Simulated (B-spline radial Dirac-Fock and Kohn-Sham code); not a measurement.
## How the levels of actinium move as electrons are removed

Model: Dirac-Fock ΔSCF + Breit + QED. Program: a B-spline atomic structure program. Each ion is free and in its tabulated ground configuration. Correlation and solid-state effects are left out.

Reference: Ac⁸³⁺, [He] 2s2 2p2, with K (1s) 117431.0 eV. Shifts from it, in eV (a dash: the subshell is empty, belongs to an open shell averaged over j, or its hole state is left out as unreliable):

```
  ion  configuration   K (1s)
Ac⁸⁴⁺   [He] 2s2 2p1   +644.5
Ac⁸⁵⁺       [He] 2s2  +1295.0
Ac⁸⁷⁺            1s2  +2507.6
Ac⁸⁸⁺            1s1        ?
```

Question: Give the missing shifts for Ac⁸⁸⁺.

Answer: K (1s) +4631.2 (eV).

Values without a named source are computed, but for edge energies of neutral atoms, which are taken from tables.
